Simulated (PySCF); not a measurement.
## [Ho(CO)]3+ at several levels of theory

Computed with PySCF 2.14.0 (density fitting, no spin-orbit coupling) at the geometry relaxed with PBE0:

```xyz
3
[Ho(CO)]3+ (singlet in the valence; each metal's 4f electrons, 10 of them, lie in its core potential, out of spins and levels)
Ho    0.0000    0.0000   -0.5494
C     0.0000    0.0000    1.9903
O     0.0000    0.0000    3.1011
```

```tsv
level	basis	state	HOMO (eV)	gap (eV)	charge on Ho1 (e)	population of f-type functions on Ho1 (polarisation alone where 4f lies in the core)	dipole about the centre of mass (D)	largest force component (eV/Å)
PBE0	Ho lcecp-1-SVP with ECP56, C def2-SVP, O def2-SVP	singlet	-29.04	7.52	2.63	0.01	1.50	0.00
PBE0	Ho lcecp-1-TZVP with ECP56, C def2-TZVP, O def2-TZVP	singlet	-28.89	7.42	2.66	0.01	1.39	0.65
```

In the lcecp rows the 4f levels are missing from HOMO and gap, and the state counts the valence alone.

Charges are Mulliken's, which hang on the basis. The relaxation used the grid (50, 194), these runs (75, 302) or, all-electron (x2c bases, spin-free X2C Hamiltonian), (99, 590).

Problem. A further run in the first row's basis gives HOMO (eV) -27.38, gap (eV) 4.81, charge on Ho1 (e) 2.57, population of f-type functions on Ho1 (polarisation alone where 4f lies in the core) 0.01, dipole about the centre of mass (D) 0.93, largest force component (eV/Å) 2.16. Which level was it?
A. M06-L
B. PBE

Solution. B. The others give HOMO -27.56 eV (M06-L).

In the first row's basis the gap widens with exact exchange: 4.8 to 5.6 eV for PBE, M06-L (none); 7.5 eV for PBE0 (a fixed share).

An lcecp potential fixes the number of 4f electrons, so in runs with it no electron can move into or out of that shell.

One of the runs behind this, made with PySCF (3 atoms in its input), took 1.9 s of wall time on 2 threads of Arm Neoverse V1. The host was shared, so the time is rough.
